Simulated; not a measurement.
Reactions of BFH$_{4}$OSi, SMILES `OB(F)[SiH3]`.

Calculated with an electronic-structure code (gas phase, PBE0-D4/def2-TZVP geometries, no zero-point term in ΔE). CCSD(T)/CBS adds triple-zeta CCSD(T) − MP2 to the extrapolated MP2 energy (def2 sets, frozen cores). This one scheme is used for every species. Functionals use def2-TZVPP. B3LYP here is the variant with VWN-RPA as its local correlation; programs differ in this. def2 core potentials past Kr. For Br, Ga, Mg, Sb outer-core shells are correlated without core-valence functions, which leaves a few kJ/mol of doubt a bond. Scalar relativity is left out up to krypton. Each species was taken in one conformer, which may not be the lowest.

```tsv
reaction	CCSD(T)/CBS(def2) (kcal/mol)
`OB(F)[SiH3]` + `CNB(Cl)Cl` → `CNB(F)[SiH3]` + `OB(Cl)Cl`	3.0
`OB(F)[SiH3]` + `C=NC(O)O` → `O[SiH2]B(O)F` + `C=NCO`	?
`OB(F)[SiH3]` + `[OH][SbH2]` → `[SiH3][O][SbH2]` + `OBF`	-30.0
`OB(F)[SiH3]` + `[CH3][GaH][CH]=O` → `O=CB(O)[SiH3]` + `[CH3][GaH][F]`	?
`OB(F)[SiH3]` + `[SiH3]S` → `OB(F)S[SiH3]` + SiH₄	-20.3
`OB(F)[SiH3]` + `C[CH2][Mg][Cl]` → `OB([SiH3])Cl` + `C[CH2][Mg][F]`	?
`OB(F)[SiH3]` + `CCCOCC` → `CB(O)[SiH3]` + `CCOCCF`	43.2
`OB(F)[SiH3]` + `C[O][Ga]([SH])[O][SiH3]` → `OB([SiH3])O[SiH3]` + `C[O][Ga]([F])[SH]`	-0.2
`OB(F)[SiH3]` + `F[C@@H]([SiH3])[C@@H](F)Cl` → `OB([SiH3])C(F)Cl` + `FC(F)[SiH3]`	45.0
`OB(F)[SiH3]` + `FC(F)(F)C(F)(F)Br` → `OB(F)[SiH2]Br` + `FC(F)C(F)(F)F`	-41.1
```

Problem. Fill in the missing values. (Best estimate.)

Solution. The program gave: `OB(F)[SiH3]` + `C=NC(O)O` → `O[SiH2]B(O)F` + `C=NCO`: -26.8 kcal/mol; `OB(F)[SiH3]` + `[CH3][GaH][CH]=O` → `O=CB(O)[SiH3]` + `[CH3][GaH][F]`: +3.1 kcal/mol; `OB(F)[SiH3]` + `C[CH2][Mg][Cl]` → `OB([SiH3])Cl` + `C[CH2][Mg][F]`: +16.5 kcal/mol.

Largest T1 diagnostic: 0.016, for `O=CB(O)[SiH3]`.

Wall times of runs on species here (5 to 18 atoms): PBE0-D4/def2-TZVPP single point (31 runs), 0.45 to 7 s each on 2 to 8 threads, plus one NVIDIA H100 GPU for 2 of the runs; PBE0-D4/def2-TZVP vibrational analysis (24 runs), 9 s to 3.1 min each on 2 to 8 threads, plus one NVIDIA H100 GPU for 2 of the runs. They ran on various AMD EPYC, Arm Neoverse and Intel Xeon processors (where recorded). Some hosts and some GPUs were shared, and the program was a development build.
